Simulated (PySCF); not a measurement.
fluoronium with 1 HF (F2H3), SMILES F.[FH2+] (of its parts, which are bonded in the computed structure), charge +1, multiplicity 1. Atoms are numbered in the order given.

```xyz
5

F      0.1098    -1.1471     0.0000
H     -0.6766    -1.6747     0.0000
H      0.0000     0.0000     0.0000
F     -0.1098     1.1471     0.0000
H      0.6766     1.6747     0.0000
```
Charge +1, spin multiplicity 1.

Coordinates come from a ωB97X-D3(BJ)/def2-TZVP optimisation.

Method: B3LYP/def2-TZVPD run with PySCF.

Mulliken values depend strongly on the basis, most of all with diffuse functions as here. ESP charges are fitted to the potential on shells at 1.4 to 2.0 van der Waals radii. Atomic charges (e):

```tsv
atom	IAO	Mulliken	ESP fit
F1	-0.27	-0.23	-0.24
H2	0.54	0.50	0.56
H3	0.46	0.47	0.37
F4	-0.27	-0.23	-0.24
H5	0.54	0.50	0.56
```
